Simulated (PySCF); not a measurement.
Isomers of C4H13NOSi, one GFN2-xTB conformer each. Single-point energies are computed at PBE0/pcSseg-1 (PySCF, gas phase, no added dispersion term), electronic only.

Question: Rank them by PBE0/pcSseg-1 energy, lowest first (kJ/mol).
A. `[CH3:1][C:2]([CH3:3])([CH3:4])[Si@@H:5]([NH2:6])[OH:7]` with C2–Si5–N6–H -55° and 171°, C2–Si5–O7–H -63°
B. `[CH3:1][CH2:2][O:3][Si@H:4]([NH2:5])[CH2:6][CH3:7]` with C1–C2–O3–Si4 134°, C2–O3–Si4–N5 62°, O3–Si4–N5–H -177° and 47°, O3–Si4–C6–C7 -61°

Answer: A (0.0), B (35.8).

As drawn, the lower has an O–H bond, which the higher lacks. GFN2-xTB itself gives, in the same order: 0.0, 24.8. Both levels put the same isomer lowest.

Which frontier levels, dipoles and rotational constants go with these structures?

| SMILES | HOMO (eV, PBE0/pcSseg-1) | LUMO (eV) | dipole (D) | A, B, C (MHz) |
| --- | --- | --- | --- | --- |
| CC(C)(C)[Si@@H](N)O | -7.28 | 0.99 | 1.66 | 2766, 1678, 1421 |
| CCO[Si@H](N)CC | -7.24 | 1.22 | 1.34 | 2349, 1557, 1058 |

Cost: of two timed runs behind this (PBE0/pcSseg-1 NMR shielding; inputs of 20 atoms), the shorter took 34 s of wall time and the longer 54 s, on one thread of Arm Neoverse V2 or Intel Xeon Platinum 8488C. The hosts were shared with other jobs, which can slow a run.
